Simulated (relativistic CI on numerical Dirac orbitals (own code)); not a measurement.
## Level scheme of Rg XIX

Computed by Dirac-Coulomb-Breit CI, separate exchange-only KLI orbitals for each configuration, model QED, unscaled Slater integrals (own radial code, finite nucleus).

Configurations in the expansion (outside the closed core [Xe] 4f14 5d10 6p6): 5f⁷6s², 5f⁹, 5f⁸6s, 5f⁶6s²7s, 5f⁵6s²7s², 5f⁷7s². Levels of other configurations are missing.

The lowest level is 5f⁷6s² ⁶P°7/2, with 26 % of that term; Hund's rules for 5f⁷6s² give ⁸S° with J = 7/2, of which the calculation keeps J, while another term leads.

```
No.  Configuration  Term     J  E (cm⁻¹)   %  jj configuration (%)
  1         5f⁷6s²   ⁶P°   7/2       0.0  26            5f7/2 (66)
  2         5f⁷6s²   ⁸S°   7/2   32760.1  28  5f5/2^5 5f7/2^2 (47)
  3         5f⁷6s²   ⁶D°   5/2   55569.0  20  5f5/2^5 5f7/2^2 (87)
  4         5f⁷6s²   ⁴H°   9/2   57446.4  23  5f5/2^5 5f7/2^2 (94)
  5         5f⁷6s²   ⁴K°  17/2   65230.4  32  5f5/2^5 5f7/2^2 (90)
  6         5f⁷6s²   ⁴H°   7/2   65306.5  17  5f5/2^5 5f7/2^2 (64)
  7         5f⁷6s²   ⁶P°   3/2   70157.2  30  5f5/2^5 5f7/2^2 (66)
  8         5f⁷6s²   ⁶I°  11/2   70278.1  21  5f5/2^5 5f7/2^2 (83)
  9         5f⁷6s²   ⁶I°  13/2   73911.2  20  5f5/2^5 5f7/2^2 (84)
 10         5f⁷6s²   ⁶F°   9/2   77442.3  15  5f5/2^5 5f7/2^2 (79)
 11         5f⁷6s²   ⁶I°  15/2   80442.7  30  5f5/2^5 5f7/2^2 (69)
 12         5f⁷6s²   ⁴D°   7/2   84661.0  24  5f5/2^5 5f7/2^2 (48)
 13         5f⁷6s²   ⁶D°   5/2   87125.9  19  5f5/2^5 5f7/2^2 (66)
 14         5f⁷6s²   ⁶G°  11/2   88984.1  23  5f5/2^5 5f7/2^2 (78)
 15         5f⁷6s²   ⁴H°  13/2   96118.5  20  5f5/2^5 5f7/2^2 (79)
 16         5f⁷6s²   ⁴D°   3/2   97699.1  29  5f5/2^5 5f7/2^2 (61)
 17         5f⁷6s²   ⁴G°   7/2   98547.0  20  5f5/2^5 5f7/2^2 (69)
 18         5f⁷6s²   ⁶D°   9/2   98839.2  27  5f5/2^4 5f7/2^3 (82)
 19         5f⁷6s²   ⁶I°  17/2  104956.4  35  5f5/2^4 5f7/2^3 (86)
 20         5f⁷6s²   ⁶P°   5/2  105236.7  38  5f5/2^4 5f7/2^3 (69)
 21         5f⁷6s²   ⁴D°   1/2  106063.0  53  5f5/2^5 5f7/2^2 (62)
 22         5f⁷6s²   ⁶I°  11/2  107096.4  37  5f5/2^4 5f7/2^3 (79)
 23         5f⁷6s²   ⁶D°   7/2  108013.4  24  5f5/2^4 5f7/2^3 (68)
 24         5f⁷6s²   ⁴G°   9/2  110521.3  21  5f5/2^5 5f7/2^2 (68)
 25         5f⁷6s²   ⁶I°  13/2  111496.4  42  5f5/2^4 5f7/2^3 (70)
 26         5f⁷6s²   ⁶D°   3/2  112482.8  22  5f5/2^4 5f7/2^3 (82)
 27         5f⁷6s²   ⁶D°   1/2  113494.4  55  5f5/2^4 5f7/2^3 (74)
 28         5f⁷6s²   ⁶I°  15/2  114751.9  31  5f5/2^4 5f7/2^3 (63)
 29         5f⁷6s²   ⁴N°  19/2  120189.6  35  5f5/2^4 5f7/2^3 (98)
 30         5f⁷6s²   ²F°   5/2  120792.7  27  5f5/2^4 5f7/2^3 (55)
```

Energies count from the lowest computed level; ° marks odd parity. Filled j subshells are mostly left out of the jj labels.

The mean weight of the leading LS term, summed over parents, in these 30 levels is 28 %, and that of the leading jj configuration (from the same eigenvectors) 73 %, so jj coupling describes them better and the LS labels are nominal.

At this charge energies of transitions that change n are usually good to better than 1 %, and those within a shell (Δn = 0) to a few per cent. Terms inside the open d or f shell come out 10 to 20 % too wide with unscaled integrals.

LS names give the leading component of a level, which can be under half, so a name can repeat, a term be missing and a line seem to break the LS rules.

The calculation behind this took 1.2 s (wall time) on one thread (processor not recorded).
